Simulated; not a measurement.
Valence configurations of neutral meitnerium (all share [Rn]). Calculated with a radial shooting solver on a logarithmic mesh with Libxc functionals: scalar-relativistic Kohn-Sham, PBE, spin-polarised, spherical densities, point nucleus; open shells are filled with parallel spins first (spin-orbit coupling, left out, can overturn this in heavy ions). Energies are relative to 5f14 6d7 7s2; eigenvalues in eV for spin up.

| valence | E (eV) | moment (Bohr magnetons) | e(5f) | e(6d) | e(7p) | e(7s) |
|---|---|---|---|---|---|---|
| 5f14 6d7 7s2 | 0.000 | 3 | -49.925 | -6.528 | - | -8.714 |
| 5f14 6d8 7s1 | 2.617 | 3 | -48.453 | -5.632 | - | -8.330 |
| 5f14 6d7 7s1.5 7p0.5 | 3.089 | 4 | -51.062 | -7.665 | -1.895 | -9.758 |
| 5f13.5 6d7.5 7s2 | 22.942 | 3 | -53.073 | -6.875 | - | -8.725 |
| 5f14 6d6 7s2 7p1 | 4.245 | 5 | -53.772 | -9.719 | -2.528 | -11.127 |
| 5f13 6d7 7s2 7p1 | 52.580 | 5 | -60.302 | -10.625 | -2.496 | -11.289 |
| 5f12 6d7 7s2 7p2 | 113.58 | 7 | -70.882 | -14.752 | -3.632 | -13.681 |
| 5f14 6d6.5 7s2 7p0.5 | 1.991 | 4 | -51.879 | -8.171 | -1.924 | -9.981 |
| 5f14 6d5.5 7s2 7p1.5 | 6.745 | 6 | -55.647 | -11.218 | -3.090 | -12.201 |
| 5f14 6d7 7s1 7p1 | 6.082 | 5 | -52.052 | -8.652 | -2.437 | -10.649 |

A standard periodic table (an extrapolation for this element) lists [Rn] 5f14 6d7 7s2 as the ground configuration; this level of theory agrees among the configurations tried. The energies are those of spherical high-spin densities, not of single terms.

Time and hardware: 10 timed runs behind this needed 0.4 to 0.42 s of wall time each (median 0.41 s), on one thread (processor not recorded).
